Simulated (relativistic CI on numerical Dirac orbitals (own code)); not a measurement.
# Ions with 6 electrons, Rn LXXXI to Lr XCVIII

Method of calculation: Dirac-Coulomb-Breit CI, orbitals from a KLI potential per configuration, model QED (radiative potential, 1s self-energy scaled to tabulated hydrogen-like ionisation energies), unscaled Slater integrals (own radial code, finite nucleus).

CI space (outside the closed core 1s2): 2s²2p², 2s2p³, 2p⁴, 2p³3s, 2p³3p, 2s²2p3s, 2p³3d. Levels of other configurations are missing.

Energies above each ion's lowest level, in eV. Levels are followed by their leading LS label, which can pass from one level to another where the coupling changes.

| Ion | 2s²2p² ³P0 | 2s²2p² ³P1 | 2s²2p² ¹D2 | 2s2p³ ³P°2 | 2s2p³ ¹P°1 | 2s²2p² ³P2 | 2s²2p² ¹S0 |
| --- | --- | --- | --- | --- | --- | --- | --- |
| Rn LXXXI | 0 | 2871.3 | 2889.1 | 3263.9 | 3373.2 | 5799.3 | 5878 |
| Fr LXXXII | 0 | 3036.2 | 3053.8 | 3437.2 | 3548.3 | 6130.6 | 6210.7 |
| Ra LXXXIII | 0 | 3209.2 | 3226.6 | 3618.6 | 3731.5 | 6478.2 | 6559.7 |
| Ac LXXXIV | 0 | 3390.7 | 3408 | 3809 | 3923.9 | 6842.9 | 6926 |
| Th LXXXV | 0 | 3581.1 | 3598.2 | 4007.4 | 4124.2 | 7225.4 | 7309.9 |
| Pa LXXXVI | 0 | 3780.9 | 3797.8 | 4216.6 | 4335.4 | 7627 | 7712.9 |
| Cm XCI | 0 | 4936.2 | 4951.8 | 5415.9 | 5544.9 | 9948.7 | 10042 |
| Bk XCII | 0 | 5202.3 | 5217.6 | 5691 | 5822.1 | 10483 | 10579 |
| Cf XCIII | 0 | 5481.4 | 5496.4 | 5978.6 | 6111.9 | 11044 | 11141 |
| Es XCIV | 0 | 5774.2 | 5788.9 | 6280.1 | 6415.6 | 11633 | 11731 |
| Fm XCV | 0 | 6081.4 | 6095.7 | 6595.3 | 6733.1 | 12251 | 12351 |
| Md XCVI | 0 | 6403.8 | 6417.8 | 6925.9 | 7066 | 12899 | 13000 |
| No XCVII | 0 | 6742.2 | 6755.8 | 7272.1 | 7414.6 | 13579 | 13683 |
| Lr XCVIII | 0 | 7097.2 | 7110.4 | 7633.7 | 7778.5 | 14293 | 14398 |

The lowest level keeps the configuration 2s²2p² and J = 0 throughout.

Between Z = 100 and 103 the energy of 2s²2p² ³P1 follows a local power law Z^5.2. For orientation: electrostatic splittings inside a shell grow about linearly with the screened charge, excitations that change n as its square, and fine structure as its fourth power; written in Z itself the exponents are larger, since the screened charge grows faster in proportion.

Timing: 14 timed runs behind this needed 0.24 to 0.55 s of wall time each (median 0.25 s), on one thread (processor not recorded).
